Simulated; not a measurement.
Relaxation of Ce(CH2SiH3)3 (C₃H₁₅CeSi₃) with UKS r2SCAN-D4/def2-SVP.

```sh
$ dft run in.yaml --threads 4 --pin off --events-out ev --progress --plain --max-ram 6963MiB
```

```yaml
crystal:
  periodic: [false, false, false]
  atoms:
    - {symbol: Ce, position_ang: [-0.029330, -0.041170, 0.185750]}
    - {symbol: C, position_ang: [2.515690, -0.136480, 0.466460]}
    - {symbol: Si, position_ang: [3.210520, 0.392050, -1.191390]}
    - {symbol: H, position_ang: [2.869310, 0.549830, 1.253410]}
    - {symbol: H, position_ang: [2.882800, -1.141810, 0.727290]}
    - {symbol: H, position_ang: [2.679500, -0.519090, -2.252110]}
    - {symbol: H, position_ang: [2.723780, 1.770580, -1.496580]}
    - {symbol: H, position_ang: [4.670300, 0.422780, -1.376700]}
    - {symbol: C, position_ang: [-1.269680, 2.183250, -0.035520]}
    - {symbol: Si, position_ang: [-1.569720, 2.598540, 1.767840]}
    - {symbol: H, position_ang: [-0.678880, 2.978530, -0.515980]}
    - {symbol: H, position_ang: [-2.228120, 2.119670, -0.573380]}
    - {symbol: H, position_ang: [-2.341580, 1.474000, 2.398270]}
    - {symbol: H, position_ang: [-0.243910, 2.664540, 2.469820]}
    - {symbol: H, position_ang: [-2.283960, 3.832550, 2.131200]}
    - {symbol: C, position_ang: [-1.269230, -2.258490, 0.507160]}
    - {symbol: Si, position_ang: [-1.626680, -2.845210, -1.235890]}
    - {symbol: H, position_ang: [-0.677500, -3.017110, 1.044080]}
    - {symbol: H, position_ang: [-2.210550, -2.129590, 1.064830]}
    - {symbol: H, position_ang: [-2.443320, -1.802110, -1.931680]}
    - {symbol: H, position_ang: [-0.335660, -2.980130, -1.977520]}
    - {symbol: H, position_ang: [-2.343820, -4.115130, -1.429350]}
basis:
  gaussian: {orbitals: def2-SVP}
magnetization: {spin_polarized: true, initial_magnetization: 1}
hamiltonian: {xc: r2scan, dispersion: d4}
scf: {lower_state_search: "off"}
output: {orbitals: {seedname: orbitals}}
relax: {f_tol: 0.03, max_steps: 70}
```

Run time 67 min (4 threads of Intel Xeon on a shared host), peak host memory 1.5 GiB.

Positions (Å) and forces (eV/Å) at steps 1, 2, 3, 4, 5, 6, 7, 8, 9, 10, 11, 13, 14 of 25:

```xyz
22
step=1 energy=-39903.3461 eV
Ce   -0.029   -0.041    0.186    0.153   -0.230    0.025
C     2.516   -0.136    0.466   -0.652    0.197   -0.507
Si    3.211    0.392   -1.191   -0.411   -0.146    0.692
H     2.869    0.550    1.253    0.026    0.197    0.121
H     2.883   -1.142    0.727   -0.026   -0.241    0.026
H     2.679   -0.519   -2.252   -0.158   -0.067   -0.188
H     2.724    1.771   -1.497   -0.129    0.164   -0.131
H     4.670    0.423   -1.377    0.526   -0.013   -0.059
C    -1.270    2.183   -0.036    0.275   -0.532    0.642
Si   -1.570    2.599    1.768    0.159   -0.247   -0.746
H    -0.679    2.979   -0.516    0.207    0.127   -0.052
H    -2.228    2.120   -0.573   -0.222   -0.113   -0.076
H    -2.342    1.474    2.398    0.041   -0.149    0.086
H    -0.244    2.665    2.470    0.117   -0.114    0.101
H    -2.284    3.833    2.131   -0.250    0.437    0.132
C    -1.269   -2.258    0.507    0.306    0.583   -0.539
Si   -1.627   -2.845   -1.236    0.135    0.364    0.735
H    -0.677   -3.017    1.044    0.210   -0.093    0.075
H    -2.211   -2.130    1.065   -0.223    0.088    0.054
H    -2.443   -1.802   -1.932   -0.010    0.174   -0.166
H    -0.336   -2.980   -1.978    0.176    0.084   -0.163
H    -2.344   -4.115   -1.429   -0.250   -0.470   -0.065
22
step=2 energy=-39903.4236 eV
Ce    0.021   -0.116    0.158   -0.546    0.876   -0.492
C     2.353   -0.110    0.457    1.136   -0.057   -0.016
Si    3.129    0.393   -1.165   -0.189    0.053    0.151
H     2.718    0.575    1.248   -0.043    0.077    0.045
H     2.689   -1.130    0.729    0.051   -0.081    0.036
H     2.592   -0.502   -2.250   -0.068   -0.056   -0.039
H     2.649    1.772   -1.520    0.003    0.032   -0.010
H     4.614    0.401   -1.331    0.082   -0.050    0.059
C    -1.181    2.025   -0.014   -0.204    0.386    0.325
Si   -1.535    2.544    1.744    0.228   -0.385   -0.287
H    -0.582    2.813   -0.509    0.090    0.006   -0.045
H    -2.138    1.945   -0.566   -0.049   -0.086   -0.046
H    -2.288    1.416    2.405   -0.052    0.004    0.061
H    -0.218    2.589    2.477    0.023    0.044    0.065
H    -2.262    3.804    2.082   -0.058    0.109   -0.034
C    -1.205   -2.107    0.490   -0.475   -1.016   -0.036
Si   -1.595   -2.774   -1.210    0.030    0.185    0.181
H    -0.589   -2.847    1.039    0.041   -0.089    0.043
H    -2.152   -1.987    1.051   -0.045    0.086    0.034
H    -2.394   -1.737   -1.952   -0.017    0.028   -0.019
H    -0.310   -2.897   -1.981    0.093    0.017   -0.027
H    -2.316   -4.071   -1.382   -0.031   -0.085    0.052
22
step=3 energy=-39903.5603 eV
Ce   -0.010   -0.079    0.047    0.005    0.016   -0.306
C     2.382   -0.125    0.468    0.291    0.109   -0.007
Si    3.124    0.388   -1.162   -0.041   -0.025    0.255
H     2.698    0.594    1.253   -0.022   -0.016   -0.030
H     2.750   -1.131    0.762   -0.056    0.033   -0.008
H     2.567   -0.508   -2.240   -0.055   -0.026   -0.044
H     2.640    1.768   -1.513   -0.004    0.022   -0.008
H     4.612    0.385   -1.323    0.027   -0.020   -0.039
C    -1.202    2.079   -0.024   -0.063    0.091    0.270
Si   -1.521    2.540    1.751    0.096   -0.139   -0.149
H    -0.599    2.866   -0.521    0.016   -0.009   -0.002
H    -2.161    1.982   -0.571   -0.013   -0.007   -0.002
H    -2.276    1.414    2.414   -0.014    0.007   -0.017
H    -0.204    2.588    2.486   -0.004    0.019   -0.017
H    -2.249    3.803    2.093   -0.028    0.048   -0.003
C    -1.206   -2.155    0.497   -0.206   -0.224   -0.056
Si   -1.591   -2.787   -1.212    0.030    0.045    0.271
H    -0.612   -2.910    1.053    0.011    0.054   -0.016
H    -2.152   -1.989    1.052    0.011    0.001   -0.001
H    -2.384   -1.739   -1.949   -0.017    0.036   -0.018
H    -0.297   -2.896   -1.979    0.046    0.013   -0.034
H    -2.311   -4.087   -1.381   -0.009   -0.029   -0.037
22
step=4 energy=-39903.6257 eV
Ce    0.007   -0.120   -0.148    0.089   -0.060   -0.163
C     2.392   -0.093    0.476    0.008    0.130    0.003
Si    3.145    0.423   -1.145    0.024   -0.002    0.317
H     2.658    0.649    1.262   -0.066   -0.105   -0.096
H     2.776   -1.086    0.794   -0.081    0.087   -0.020
H     2.580   -0.471   -2.224   -0.086   -0.036   -0.061
H     2.662    1.803   -1.500    0.002    0.009   -0.012
H     4.634    0.407   -1.305   -0.007   -0.020   -0.071
C    -1.185    2.052   -0.029    0.050   -0.124    0.171
Si   -1.494    2.497    1.749    0.102   -0.165    0.035
H    -0.577    2.835   -0.524   -0.008   -0.006   -0.007
H    -2.147    1.959   -0.574    0.002    0.016   -0.006
H    -2.255    1.375    2.413   -0.005    0.050   -0.039
H    -0.176    2.552    2.484   -0.044    0.032   -0.046
H    -2.223    3.764    2.085   -0.018    0.032   -0.034
C    -1.237   -2.157    0.507   -0.063    0.028   -0.093
Si   -1.630   -2.792   -1.195   -0.049   -0.043    0.318
H    -0.649   -2.909    1.073   -0.010    0.098   -0.030
H    -2.176   -1.954    1.064    0.093    0.005   -0.031
H    -2.419   -1.742   -1.935   -0.010    0.036   -0.024
H    -0.336   -2.896   -1.965    0.062    0.037   -0.043
H    -2.349   -4.096   -1.364    0.014    0.002   -0.070
22
step=5 energy=-39903.6882 eV
Ce    0.026   -0.147   -0.341    0.008   -0.006    0.074
C     2.364   -0.078    0.485   -0.012    0.162   -0.037
Si    3.139    0.432   -1.121    0.141    0.003    0.253
H     2.601    0.671    1.272   -0.112   -0.131   -0.096
H     2.747   -1.067    0.815   -0.102    0.080   -0.026
H     2.552   -0.453   -2.204   -0.109   -0.024   -0.039
H     2.668    1.814   -1.489   -0.005   -0.002   -0.002
H     4.627    0.393   -1.302   -0.052   -0.024   -0.066
C    -1.165    2.012   -0.017    0.127   -0.271   -0.006
Si   -1.472    2.461    1.757    0.050   -0.116    0.138
H    -0.559    2.799   -0.512   -0.007   -0.005   -0.009
H    -2.129    1.931   -0.561    0.009    0.015   -0.002
H    -2.254    1.357    2.422    0.021    0.059   -0.018
H    -0.158    2.542    2.490   -0.057    0.011   -0.028
H    -2.205    3.737    2.064    0.007   -0.005   -0.062
C    -1.227   -2.128    0.505   -0.055    0.067   -0.139
Si   -1.641   -2.790   -1.175   -0.073   -0.077    0.226
H    -0.637   -2.871    1.081    0.012    0.133   -0.025
H    -2.156   -1.902    1.070    0.135    0.040   -0.034
H    -2.426   -1.740   -1.924   -0.008    0.022   -0.012
H    -0.345   -2.877   -1.956    0.047    0.040   -0.036
H    -2.350   -4.098   -1.358    0.034    0.028   -0.053
22
step=6 energy=-39903.7399 eV
Ce    0.060   -0.182   -0.530   -0.045    0.093    0.429
C     2.331   -0.033    0.495   -0.010    0.096   -0.079
Si    3.151    0.454   -1.086    0.022    0.045    0.092
H     2.526    0.713    1.294   -0.142   -0.118   -0.087
H     2.680   -1.027    0.844   -0.084    0.055   -0.012
H     2.464   -0.393   -2.161   -0.035   -0.003   -0.011
H     2.721    1.849   -1.461    0.071   -0.015    0.015
H     4.631    0.328   -1.327   -0.135   -0.037   -0.034
C    -1.133    1.934   -0.003    0.190   -0.375   -0.265
Si   -1.439    2.396    1.766   -0.048    0.079    0.131
H    -0.529    2.723   -0.499   -0.013    0.014    0.020
H    -2.101    1.872   -0.546    0.018    0.007    0.024
H    -2.255    1.334    2.451    0.051    0.023   -0.007
H    -0.137    2.521    2.507   -0.035   -0.038   -0.005
H    -2.171    3.695    2.000    0.040   -0.076   -0.042
C    -1.222   -2.078    0.484   -0.017    0.015   -0.115
Si   -1.667   -2.797   -1.156   -0.022    0.063    0.058
H    -0.604   -2.780    1.082   -0.002    0.123   -0.038
H    -2.126   -1.811    1.071    0.166    0.058   -0.061
H    -2.468   -1.760   -1.914   -0.027   -0.040    0.012
H    -0.372   -2.833   -1.958    0.006    0.001   -0.016
H    -2.338   -4.124   -1.353    0.048    0.030   -0.011
22
step=7 energy=-39903.7944 eV
Ce    0.082   -0.203   -0.555   -0.083    0.096    0.280
C     2.307    0.015    0.528    0.040    0.011   -0.009
Si    3.129    0.477   -1.051    0.165    0.138   -0.061
H     2.471    0.761    1.332   -0.103   -0.106   -0.106
H     2.623   -0.986    0.890   -0.042    0.066   -0.008
H     2.321   -0.298   -2.120    0.043    0.065    0.052
H     2.817    1.916   -1.394    0.088   -0.165    0.028
H     4.584    0.207   -1.373   -0.301   -0.012    0.026
C    -1.101    1.889   -0.030    0.114   -0.233   -0.250
Si   -1.399    2.345    1.742   -0.097    0.164    0.096
H    -0.511    2.691   -0.525   -0.012   -0.006    0.032
H    -2.076    1.831   -0.564    0.021    0.003    0.034
H    -2.216    1.294    2.438    0.036   -0.002   -0.017
H    -0.102    2.473    2.488   -0.009   -0.030   -0.011
H    -2.132    3.649    1.953    0.051   -0.092    0.002
C    -1.215   -2.060    0.469   -0.006   -0.036    0.064
Si   -1.681   -2.795   -1.151   -0.083    0.095   -0.069
H    -0.569   -2.732    1.074   -0.053    0.091   -0.061
H    -2.094   -1.759    1.077    0.168    0.003   -0.101
H    -2.550   -1.793   -1.887    0.025   -0.094    0.052
H    -0.400   -2.771   -1.986   -0.029    0.011    0.009
H    -2.290   -4.152   -1.352    0.066    0.035    0.018
22
step=8 energy=-39903.8353 eV
Ce    0.080   -0.209   -0.534    0.074    0.030   -0.031
C     2.290    0.047    0.543    0.081   -0.004    0.167
Si    3.140    0.500   -1.016    0.144    0.080   -0.354
H     2.394    0.795    1.353   -0.021   -0.097   -0.102
H     2.582   -0.954    0.924   -0.009    0.081   -0.011
H     2.215   -0.153   -2.096    0.142    0.102    0.099
H     2.989    1.978   -1.324    0.114   -0.317    0.076
H     4.536    0.029   -1.414   -0.458    0.132    0.147
C    -1.095    1.868   -0.071   -0.039    0.034   -0.056
Si   -1.380    2.318    1.711   -0.034    0.058    0.013
H    -0.508    2.675   -0.559   -0.005   -0.015    0.010
H    -2.076    1.818   -0.592    0.020   -0.001    0.017
H    -2.179    1.253    2.404   -0.008   -0.004   -0.009
H    -0.077    2.425    2.447    0.011    0.002   -0.010
H    -2.107    3.616    1.942    0.017   -0.037    0.011
C    -1.202   -2.062    0.466   -0.052   -0.047    0.206
Si   -1.698   -2.789   -1.144   -0.135    0.030   -0.151
H    -0.535   -2.716    1.064   -0.074    0.045   -0.068
H    -2.055   -1.732    1.096    0.122   -0.056   -0.105
H    -2.676   -1.851   -1.830    0.098   -0.155    0.104
H    -0.448   -2.658   -2.028   -0.072    0.024    0.030
H    -2.190   -4.198   -1.342    0.083    0.114    0.018
22
step=9 energy=-39903.8611 eV
Ce    0.100   -0.203   -0.543   -0.148   -0.001    0.014
C     2.286    0.055    0.569    0.042   -0.080    0.050
Si    3.123    0.484   -1.003    0.431    0.273   -0.221
H     2.390    0.809    1.372   -0.011   -0.059   -0.133
H     2.565   -0.945    0.961   -0.005    0.066   -0.025
H     2.148   -0.055   -2.107    0.166    0.094    0.175
H     3.140    1.982   -1.254   -0.022   -0.386    0.026
H     4.467   -0.092   -1.416   -0.364    0.082    0.092
C    -1.103    1.854   -0.101   -0.075    0.112    0.026
Si   -1.380    2.303    1.686    0.011   -0.031   -0.030
H    -0.520    2.664   -0.590   -0.002    0.005   -0.007
H    -2.087    1.803   -0.615    0.021   -0.007    0.000
H    -2.172    1.233    2.378   -0.009   -0.002   -0.006
H    -0.070    2.403    2.411    0.007    0.009   -0.005
H    -2.104    3.595    1.934   -0.006    0.015    0.002
C    -1.184   -2.046    0.465   -0.039   -0.085    0.169
Si   -1.707   -2.772   -1.136   -0.239    0.035   -0.169
H    -0.487   -2.689    1.041   -0.061    0.015   -0.046
H    -2.022   -1.735    1.120    0.103   -0.042   -0.101
H    -2.803   -1.915   -1.752    0.189   -0.201    0.119
H    -0.511   -2.511   -2.079   -0.098    0.009    0.063
H    -2.070   -4.222   -1.338    0.110    0.179    0.005
22
step=10 energy=-39903.8988 eV
Ce    0.068   -0.191   -0.526    0.206    0.041   -0.098
C     2.287    0.051    0.543   -0.014   -0.059    0.062
Si    3.195    0.476   -0.992   -0.102    0.216   -0.244
H     2.371    0.804    1.346    0.015   -0.008   -0.015
H     2.544   -0.947    0.948    0.024    0.024    0.004
H     2.201    0.048   -2.119    0.062    0.019    0.089
H     3.311    1.969   -1.222    0.040   -0.341    0.067
H     4.466   -0.218   -1.400   -0.127    0.078    0.080
C    -1.136    1.876   -0.119   -0.052    0.064    0.039
Si   -1.397    2.310    1.673    0.004   -0.002   -0.047
H    -0.558    2.688   -0.610   -0.003   -0.005   -0.005
H    -2.121    1.817   -0.627    0.002    0.002   -0.006
H    -2.184    1.232    2.360    0.007   -0.004    0.006
H    -0.077    2.408    2.382   -0.007   -0.006    0.005
H    -2.120    3.598    1.939   -0.017    0.032    0.016
C    -1.185   -2.062    0.484   -0.017   -0.065    0.088
Si   -1.728   -2.766   -1.119   -0.251   -0.023   -0.266
H    -0.461   -2.702    1.027   -0.047    0.009   -0.028
H    -2.015   -1.790    1.163    0.053   -0.026   -0.058
H    -2.941   -2.011   -1.655    0.312   -0.254    0.143
H    -0.602   -2.339   -2.114   -0.186   -0.039    0.157
H    -1.920   -4.251   -1.364    0.097    0.346    0.014
22
step=11 energy=-39903.9445 eV
Ce    0.078   -0.178   -0.506    0.048   -0.050    0.014
C     2.299    0.034    0.563    0.028    0.028   -0.002
Si    3.181    0.440   -0.995   -0.004    0.011   -0.036
H     2.397    0.816    1.336   -0.018    0.008   -0.004
H     2.590   -0.940    0.999    0.000   -0.024   -0.021
H     2.153    0.063   -2.102    0.028   -0.003    0.029
H     3.374    1.909   -1.217    0.011   -0.057    0.010
H     4.413   -0.303   -1.412   -0.051    0.006    0.013
C    -1.149    1.886   -0.124   -0.033    0.074   -0.016
Si   -1.411    2.329    1.663   -0.010    0.008   -0.007
H    -0.582    2.696   -0.627    0.064    0.023    0.017
H    -2.126    1.820   -0.644   -0.064   -0.045    0.019
H    -2.188    1.248    2.360    0.000    0.008   -0.006
H    -0.088    2.426    2.368   -0.004    0.006    0.002
H    -2.134    3.618    1.935    0.000   -0.002    0.001
C    -1.175   -2.073    0.489   -0.026   -0.020    0.013
Si   -1.725   -2.743   -1.127   -0.032   -0.007   -0.045
H    -0.468   -2.733    1.025    0.069   -0.034   -0.027
H    -2.000   -1.819    1.175   -0.051    0.042   -0.019
H    -3.013   -2.125   -1.595    0.066   -0.064    0.034
H    -0.687   -2.160   -2.128   -0.066   -0.011    0.039
H    -1.738   -4.212   -1.437    0.045    0.104   -0.005
22
step=13 energy=-39903.9780 eV
Ce    0.059   -0.124   -0.449    0.020   -0.027   -0.003
C     2.311    0.024    0.573    0.011    0.004   -0.002
Si    3.176    0.335   -1.015    0.004   -0.020    0.005
H     2.445    0.826    1.319    0.009   -0.003   -0.006
H     2.571   -0.949    1.030   -0.011    0.008   -0.002
H     2.088    0.029   -2.084   -0.006    0.003   -0.001
H     3.507    1.770   -1.275    0.002   -0.027   -0.005
H     4.312   -0.540   -1.448   -0.030    0.015    0.009
C    -1.194    1.939   -0.095   -0.019    0.004    0.024
Si   -1.458    2.398    1.686    0.002    0.004    0.000
H    -0.632    2.745   -0.613   -0.006    0.011   -0.002
H    -2.175    1.834   -0.604    0.012    0.010    0.001
H    -2.228    1.315    2.387   -0.009    0.004    0.000
H    -0.136    2.502    2.394    0.000    0.009   -0.004
H    -2.186    3.685    1.956   -0.001   -0.002    0.001
C    -1.154   -2.079    0.484    0.013   -0.010   -0.014
Si   -1.662   -2.724   -1.155   -0.019   -0.061   -0.080
H    -0.427   -2.729    1.006    0.000    0.010    0.003
H    -1.999   -1.857    1.158    0.000   -0.002   -0.004
H    -3.063   -2.354   -1.549    0.110   -0.044    0.005
H    -0.786   -1.900   -2.155   -0.063   -0.045    0.055
H    -1.370   -4.145   -1.552   -0.019    0.158    0.023
22
step=14 energy=-39903.9828 eV
Ce    0.047   -0.099   -0.429   -0.049    0.076    0.025
C     2.309    0.020    0.578    0.032    0.009   -0.018
Si    3.161    0.272   -1.028    0.048    0.000    0.002
H     2.485    0.827    1.311   -0.005   -0.038   -0.034
H     2.536   -0.958    1.043   -0.004    0.029    0.001
H     2.039    0.009   -2.076    0.012   -0.007    0.004
H     3.558    1.687   -1.317   -0.015   -0.063    0.010
H     4.246   -0.664   -1.469   -0.065    0.040    0.017
C    -1.213    1.972   -0.069    0.012   -0.058    0.012
Si   -1.484    2.441    1.708    0.005    0.005   -0.014
H    -0.656    2.778   -0.592   -0.017   -0.002   -0.005
H    -2.193    1.855   -0.579    0.022    0.019   -0.005
H    -2.256    1.360    2.409    0.007    0.000    0.010
H    -0.163    2.559    2.415   -0.009   -0.004    0.007
H    -2.217    3.725    1.968   -0.005    0.005   -0.001
C    -1.137   -2.082    0.479    0.002   -0.034   -0.022
Si   -1.615   -2.725   -1.169   -0.027   -0.093   -0.229
H    -0.393   -2.714    1.000   -0.030    0.015    0.008
H    -1.994   -1.887    1.148    0.032   -0.011   -0.010
H    -3.047   -2.464   -1.559    0.210   -0.060    0.049
H    -0.819   -1.802   -2.161   -0.072   -0.105    0.102
H    -1.194   -4.109   -1.612   -0.085    0.277    0.089
```

In the def2 sets Ce takes a core potential; there is no spin–orbit coupling. With an open 4f shell the SCF may have ended on a state above the lowest.
